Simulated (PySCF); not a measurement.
Two structures of CH₈FNSi, closed shell, reached by relaxing down either side of one saddle point (PBE0-D4/def2-TZVP). Energies are electronic, without zero-point energy. PySCF 2.14 with density fitting (its default auxiliary sets; JK sets also for MP2 and CCSD(T)); basis: def2-TZVPP and def2-QZVPP; cores frozen in the correlated methods. Extrapolation: Hartree–Fock as exp(−7.88 √X), correlation as X^−2.97. First:

Si1  (-1.645, 0.246, 0.077)
F2  (-1.919, -1.202, 0.743)
H3  (-1.233, 0.245, -1.352)
H4  (-0.930, 1.236, 0.924)
H5  (-3.052, 0.760, 0.041)
H6  (0.737, -0.938, 1.162)
N7  (0.564, -0.698, 0.193)
C8  (1.580, 0.204, -0.324)
H9  (0.540, -1.568, -0.326)
H10  (1.556, 1.134, 0.248)
H11  (1.342, 0.451, -1.360)
H12  (2.596, -0.200, -0.288)
(Å)

Second:

| atom | x (Å) | y (Å) | z (Å) |
| --- | --- | --- | --- |
| Si1 | -1.1648 | 0.7710 | -0.6008 |
| F2 | -0.6147 | -1.4349 | 2.1454 |
| H3 | -0.7923 | 1.5402 | -1.8221 |
| H4 | -1.2372 | 1.7064 | 0.5463 |
| H5 | -2.4544 | 0.0764 | -0.8255 |
| H6 | -0.4229 | -1.0854 | 1.2714 |
| N7 | 0.0191 | -0.4545 | -0.1978 |
| C8 | 1.4010 | -0.0289 | 0.0280 |
| H9 | -0.0180 | -1.2650 | -0.8042 |
| H10 | 1.4102 | 0.7790 | 0.7626 |
| H11 | 1.8947 | 0.3296 | -0.8819 |
| H12 | 1.9848 | -0.8524 | 0.4430 |

Which bonds change from the first to the second?

CH₅N ([CH3][NH2]) + SiH₃F ([F][SiH3]) → CH₇NSi ([CH3][NH][SiH3]) + HF; bonds formed: Si1–N7, F2–H6; bonds broken: Si1–F2, H6–N7.

Give the saddle point's structure and its height above each. (Judge from chemistry; the value comes from the calculation.)

The calculation gives: 1.247 eV above the first and 0.664 eV above the second (CCSD(T) at an estimated basis limit (MP2 extrapolated from triple and quadruple zeta, plus CCSD(T) − MP2 in triple zeta)).
| atom | x (Å) | y (Å) | z (Å) |
| --- | --- | --- | --- |
| Si1 | -1.2893 | 0.4580 | -0.0762 |
| F2 | -1.0945 | -0.8031 | 1.7094 |
| H3 | -1.1304 | 1.1780 | -1.3914 |
| H4 | -1.1597 | 1.5338 | 0.9245 |
| H5 | -2.5455 | -0.2996 | -0.2320 |
| H6 | -0.1593 | -0.9858 | 0.8986 |
| N7 | 0.2157 | -0.6091 | -0.1490 |
| C8 | 1.5068 | 0.0769 | -0.2023 |
| H9 | 0.1436 | -1.3197 | -0.8686 |
| H10 | 1.5887 | 0.7388 | 0.6601 |
| H11 | 1.5998 | 0.6760 | -1.1108 |
| H12 | 2.3241 | -0.6440 | -0.1621 |

The T1 diagnostic stays at or below 0.012.

The step is the kind of exchange with an N–H group that builds nitride films in atomic layer and chemical vapour deposition.

Labels in which every atom is bracketed show which atoms are joined, not bond orders.

For scale, one of the runs: CCSD(T)/def2-TZVPP, 247 basis functions, launched by `OMP_NUM_THREADS=4 python run.py`. Time: 20 min of wall clock on 4 CPU threads of an Arm Neoverse V1; the host was shared. Peak host memory: 5.4 GiB.
